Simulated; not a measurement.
Input:

Input:
```yaml
crystal:
  periodic: [false, false, false]
  atoms:
    - {symbol: C, position_ang: [2.07542733, 0.84938906, -0.02470499]}
    - {symbol: C, position_ang: [1.17813640, -0.33510109, -0.13244429]}
    - {symbol: C, position_ang: [-0.10918838, -0.03168648, -0.84696193]}
    - {symbol: C, position_ang: [-1.34040597, -0.05003086, -0.34138021]}
    - {symbol: C, position_ang: [-1.75266528, -0.38767215, 1.05764487]}
    - {symbol: H, position_ang: [1.65950491, 1.84162803, 0.08313920]}
    - {symbol: H, position_ang: [3.14696199, 0.72976133, 0.05886137]}
    - {symbol: H, position_ang: [0.96984275, -0.74117639, 0.86727997]}
    - {symbol: H, position_ang: [1.70391315, -1.13911239, -0.66139824]}
    - {symbol: H, position_ang: [0.00678815, 0.25253439, -1.88867149]}
    - {symbol: H, position_ang: [-2.15632028, 0.20959993, -1.01024475]}
    - {symbol: H, position_ang: [-0.90773383, -0.61346549, 1.70633043]}
    - {symbol: H, position_ang: [-2.30673478, 0.44222849, 1.50569983]}
    - {symbol: H, position_ang: [-2.42404669, -1.25138892, 1.06608309]}
basis:
  gaussian:
    orbitals: 6-31G
magnetization: {spin_polarized: true, initial_magnetization: 1}
correlation: {method: ccsd_t, electrons: outside_noble_gas}
```

Q: Which total energy does the run end on?

A: -194.93705 Eh (CCSD(T)/6-31G). The basis has 63 functions.

It need not be the lowest isomer of its formula.
